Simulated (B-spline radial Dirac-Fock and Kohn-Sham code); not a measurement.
The L2-M45M45 Auger spectrum of At⁺

System: At⁺, configuration 1s2 2s2 2p6 3s2 3p6 3d10 4s2 4p6 4d10 4f14 5s2 5p6 5d10 6s2 6p4.

Method: Dirac-Fock (average of configuration) total-energy differences with a finite nucleus, the Breit interaction including its frequency dependence, and self-energy and vacuum-polarisation corrections. Computed with a radial B-spline solver. The two-hole levels come from diagonalising the Coulomb interaction among the jj configurations; intensities are independent-particle Coulomb rates. Kinetic energies are from the vacuum level. No correlation. Open outer shells are spectators and are not coupled to the holes.

```tsv
kinetic energy (eV)	J	leading jj holes (weight)	leading LS term (weight)
10839.4	0	M4M4 (0.99)	³P0 (0.53)
10867.2	2	M4M4 (1.00)	³F2 (0.62)
10977.6	4	M4M5 (1.00)	¹G4 (0.85)
10978.8	1	M4M5 (1.00)	³P1 (1.00)
10984.0	2	M4M5 (1.00)	³P2 (0.51)
10995.2	3	M4M5 (1.00)	³F3 (1.00)
11080.9	0	M5M5 (0.99)	¹S0 (0.53)
11104.0	2	M5M5 (1.00)	¹D2 (0.49)
11114.0	4	M5M5 (1.00)	³F4 (0.85)
```

The intensity is shared as follows: 10977.6 eV 67.8 %, 10867.2 eV 17.2 %, 10995.2 eV 8.4 %, 10839.4 eV 2.0 %, 11104.0 eV 1.6 %, 10984.0 eV 1.3 %, 10978.8 eV 1.1 %, 11114.0 eV 0.5 %, 11080.9 eV 0.2 %.

The strongest line, by its leading LS label ¹G4, lies at 10977.6 eV. The mean weight of the leading component is 1.00 in jj and 0.71 in LS coupling, so jj labels describe these levels better.
